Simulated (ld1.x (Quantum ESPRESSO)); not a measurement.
**Cutoff test, gallium (Ga), TM semilocal**

```json
{
 "Element": "Ga",
 "Generator": "ld1.x (Quantum ESPRESSO) 7.5",
 "Type": "norm-conserving Troullier–Martins (semilocal form)",
 "Functional": "Wu–Cohen",
 "Relativity": "scalar-relativistic",
 "Frozen core": "[Ar] 3d10",
 "Valence charge": "3",
 "Reference configuration": "4s1 4p0 (charge +2)",
 "Partial waves": "4s (bound): rc 1.75 bohr; 4d channel at 0.1 Ry: rc 2.25 bohr; 4p (bound, empty): rc 2.10 bohr",
 "Local potential": "the p channel",
 "Core correction": "Bessel-smoothed model core inside 1.25 bohr"
}
```

The pseudo-atom Hamiltonian at the reference potential is diagonalised in spherical Bessel functions j_l(qr) that vanish at 20 bohr, with q² up to the cutoff. All-electron valence levels (Ry): 4s -1.9154, 4p -1.2968.

Task: How do the lowest levels (Ry) of each channel move with the cutoff, and are there ghosts?

Result:

```csv
cutoff (Ry),s #1,s #2,d #1,d #2,p #1,p #2,Σ f·Δε (mRy)
8,-1.8683,-0.6525,-0.5989,-0.2863,-1.2875,-0.4954,47.1
10,-1.8941,-0.6606,-0.5992,-0.2865,-1.2898,-0.4958,21.4
12,-1.9056,-0.6647,-0.5995,-0.2866,-1.2928,-0.4965,9.9
15,-1.9088,-0.6662,-0.6000,-0.2868,-1.2957,-0.4974,6.6
18,-1.9092,-0.6665,-0.6010,-0.2873,-1.2965,-0.4977,6.2
21,-1.9097,-0.6665,-0.6017,-0.2875,-1.2966,-0.4978,5.7
25,-1.9110,-0.6668,-0.6022,-0.2877,-1.2967,-0.4978,4.4
30,-1.9132,-0.6673,-0.6025,-0.2878,-1.2967,-0.4978,2.2
35,-1.9146,-0.6677,-0.6025,-0.2879,-1.2968,-0.4978,0.8
40,-1.9152,-0.6679,-0.6025,-0.2879,-1.2968,-0.4978,0.3
45,-1.9152,-0.6679,-0.6025,-0.2879,-1.2968,-0.4979,0.2
400,-1.9154,-0.6680,-0.6025,-0.2879,-1.2968,-0.4979,0.0
```

Result: no extra level below or beside the all-electron valence levels (s, d, p tested); the semilocal form is local in each channel, so this says nothing of the separable form that plane-wave codes build from it; 10 mRy is reached at 12 Ry and 1 mRy at 35 Ry.

Cost: the run behind this took 1.4 s (wall time) on one thread (processor not recorded).
